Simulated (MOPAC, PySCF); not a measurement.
C10H8, SMILES `C1=CC(=C)C2C=CC(C1=2)=C`, neutral singlet in the gas phase. 

Cartesian coordinates (Å):
```xyz
18

C      2.6795     1.3811    -0.5094
C      1.7346     0.4374    -0.2681
C      1.9673    -1.0206    -0.0995
C      0.7627    -1.6420     0.1297
C     -0.2833    -0.6212     0.1181
C      0.2834     0.6212    -0.1180
C     -0.7627     1.6420    -0.1297
C     -1.9673     1.0206     0.0994
C     -1.7345    -0.4373     0.2684
C     -2.6794    -1.3810     0.5098
H      3.7435     1.1123    -0.6019
H      2.4126     2.4435    -0.6210
H      2.9560    -1.4937    -0.1550
H      0.6140    -2.7182     0.2929
H     -0.6140     2.7182    -0.2929
H     -2.9560     1.4937     0.1548
H     -3.7435    -1.1124     0.6016
H     -2.4127    -2.4436     0.6208
```
Charge 0, multiplicity 1.

All levels are single points at this geometry (PBE-D3(BJ)/def2-SVP); Pople sets use spherical d functions. Orbital energies aren't observables, and empty levels follow the basis.

PM7 in MOPAC gives gap (eV) = 7.32.

Task: Estimate the gap (eV) from each of these levels: PBE-D3(BJ)/def2-TZVP in PySCF; B3LYP/3-21G in PySCF; B3LYP/6-311+G** in PySCF; B3LYP/6-31G* in PySCF; M06-2X/6-31G* in PySCF; PBE/6-31G* in PySCF; SVWN5/6-31G* in PySCF; HF/3-21G in PySCF; HF/STO-3G in PySCF; AM1 in MOPAC; PM3 in MOPAC; PM6 in MOPAC.

Result: 
```tsv
level	gap (eV)
PBE-D3(BJ)/def2-TZVP in PySCF	1.39
B3LYP/3-21G in PySCF	2.79
B3LYP/6-311+G** in PySCF	2.73
B3LYP/6-31G* in PySCF	2.75
M06-2X/6-31G* in PySCF	4.95
PBE/6-31G* in PySCF	1.39
SVWN5/6-31G* in PySCF	1.36
HF/3-21G in PySCF	8.39
HF/STO-3G in PySCF	9.27
AM1 in MOPAC	7.31
PM3 in MOPAC	7.23
PM6 in MOPAC	7.44
```
